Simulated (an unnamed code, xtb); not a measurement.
**Isomers of C4H6F3P in order of energy**

8 gas-phase structures of C4H6F3P, from a drawn sample of its isomers (lower ones may exist). Each was relaxed with GFN2-xTB; where two conformers were screened, the lower at r2SCAN-D4/def2-SVP is listed:

A. `CC/C=P\C(F)(F)F`, a singlet
B. `CCPC(F)=C(F)F`, a singlet
C. `[H]/P=C(\CC)C(F)(F)F`, a singlet
D. `CC(C)=PC(F)(F)F`, a singlet
E. `FC(F)(F)P1CCC1`, a singlet
F. `C/C=P/CC(F)(F)F`, a singlet
G. `C[C@@H]1P[C@H]1C(F)(F)F`, a singlet
H. `FC(F)(F)[C@@H]1CCP1`, a singlet

**Question.** Make a reasoned guess at their ranking by r2SCAN-D4/def2-SVP single-point energy.

**Answer.** Calculated order at r2SCAN-D4/def2-SVP: G (0.0), H (1.1), F (4.7), C (8.2), E (8.9), D (10.4), A (14.6), B (32.7) kcal/mol. Less than 1 kcal/mol parts C and E, so the order within that pair means little.

Energies above the lowest of each column, in kcal/mol; the last columns are at PBE-D3(BJ)/def2-SVP geometries and were run for some of them only (a dash: not run or not comparable):

```tsv
structure	GFN2-xTB	HF/STO-3G	r2SCAN-D4/def2-SVP	PBE-D3(BJ)/def2-SVP	CCSD(T)/def2-SVP + ΔMP2/def2-TZVPP
G	5.5	19.0	0.0	0.0	0.6
H	0.0	2.8	1.1	0.6	0.0
F	13.9	33.0	4.7	5.0	2.3
C	10.7	36.9	8.2	–	–
E	5.1	0.0	8.9	7.9	6.7
D	15.4	32.6	10.4	10.6	–
A	19.5	34.6	14.6	–	–
B	24.5	33.0	32.7	–	–
```

CCSD(T)/def2-SVP + ΔMP2/def2-TZVPP puts H lowest of those it was run on, with G within 1 kcal/mol; HF/STO-3G picks E. CCSD(T)/def2-SVP + ΔMP2/def2-TZVPP orders those it was run on as H (0.0), G (0.6), F (2.3), E (6.7) kcal/mol. Less than 1 kcal/mol parts H and G, so the order within that pair means little. Some further structures that were screened fall inside this span and aren't listed. Flexible structures stand in one conformer each, not always the lowest. Frequencies (GFN2-xTB) were run for E, F, G, H alone. The ΔMP2 step shifts differences by up to 5.1 kcal/mol, which makes them less sure. ΔMP2 is the change of the MP2 energy from the smaller to the larger basis.

Over these structures GFN2-xTB departs from r2SCAN-D4/def2-SVP by 4.6 kcal/mol on average once a common shift is removed. The r2SCAN-D4/def2-SVP energy: about 2.2 s on a shared host (unnamed code).

Hardware for the timed runs behind this: 4 threads of Arm Neoverse V1. The machines were shared with other jobs. The unnamed code was a development build.
